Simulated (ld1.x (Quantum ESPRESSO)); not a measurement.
Cutoff test, Sb (Z = 51), TM

```
Element                 : Sb (Z = 51)
Generator               : ld1.x (Quantum ESPRESSO) 7.5
Type                    : norm-conserving Troullier–Martins (Kleinman–Bylander form)
Functional              : revPBE
Relativity              : fully relativistic
Frozen core             : [Kr] 4d10
Valence charge          : 5
Reference configuration : 5s1.5 5p3.5
Partial waves           : 5s (bound): rc 2.05 bohr; 5p (bound): rc 1.70 bohr; 5d channel at -0.2 Ry: rc 2.20 bohr
Local potential         : the d channel
Core correction         : Bessel-smoothed model core, default radius (core density twice the valence density)
```

Open shells are filled in proportion to 2j + 1 (rel_dist='average').

The pseudo-atom Hamiltonian at the reference potential is diagonalised in spherical Bessel functions j_l(qr) that vanish at 20 bohr, with q² up to the cutoff. All-electron valence levels (Ry): 5s -0.9670, 5p1/2 -0.4048, 5p3/2 -0.3590.

Q: How do the lowest levels (Ry) of each channel move with the cutoff, and are there ghosts?

A:

| cutoff (Ry) | s #1 | s #2 | p1/2 #1 | p1/2 #2 | p1/2 #3 | p3/2 #1 | p3/2 #2 | d3/2 #1 | d5/2 #1 | f #1 | f #2 | Σ f·Δε (mRy) |
| --- | --- | --- | --- | --- | --- | --- | --- | --- | --- | --- | --- | --- |
| 8 | -19.5294 | -0.9364 | -0.4140 | 0.0111 | 0.0204 | -1.2175 | -0.2232 | 0.0472 | 0.0472 | 0.1063 | 0.2248 | 373.9 |
| 18 | -27.6458 | -0.9643 | -14.9548 | -0.3776 | 0.0164 | -20.1975 | -0.3186 | 0.0470 | 0.0470 | 0.1063 | 0.2248 | 131.2 |
| 30 | -27.6993 | -0.9665 | -17.4310 | -0.3973 | 0.0156 | -22.2721 | -0.3475 | 0.0465 | 0.0465 | 0.1063 | 0.2248 | 37.6 |
| 50 | -27.7218 | -0.9671 | -17.5576 | -0.4044 | 0.0153 | -22.3717 | -0.3588 | 0.0460 | 0.0460 | 0.1063 | 0.2248 | 2.0 |
| 70 | -27.7320 | -0.9672 | -17.6802 | -0.4048 | 0.0152 | -22.5407 | -0.3589 | 0.0459 | 0.0459 | 0.1063 | 0.2248 | 1.2 |
| 110 | -27.7387 | -0.9673 | -17.7043 | -0.4050 | 0.0152 | -22.6042 | -0.3591 | 0.0459 | 0.0459 | 0.1063 | 0.2248 | 0.4 |
| 400 | -27.7392 | -0.9673 | -17.7051 | -0.4051 | 0.0152 | -22.6083 | -0.3592 | 0.0459 | 0.0459 | 0.1063 | 0.2248 | 0.0 |

Result: ghost states, extra bound levels that the all-electron valence spectrum of the same l lacks: s at -377.4 eV, p3/2 at -307.6 eV, p1/2 at -240.9 eV (a true bound ghost makes a file unfit for plane-wave use); 10 mRy is reached at 40 Ry and 1 mRy at 90 Ry.

2 of 7 tests not solved or not reliable.

Timing: the calculation behind this needed 5.1 s (wall time) on one thread (processor not recorded).
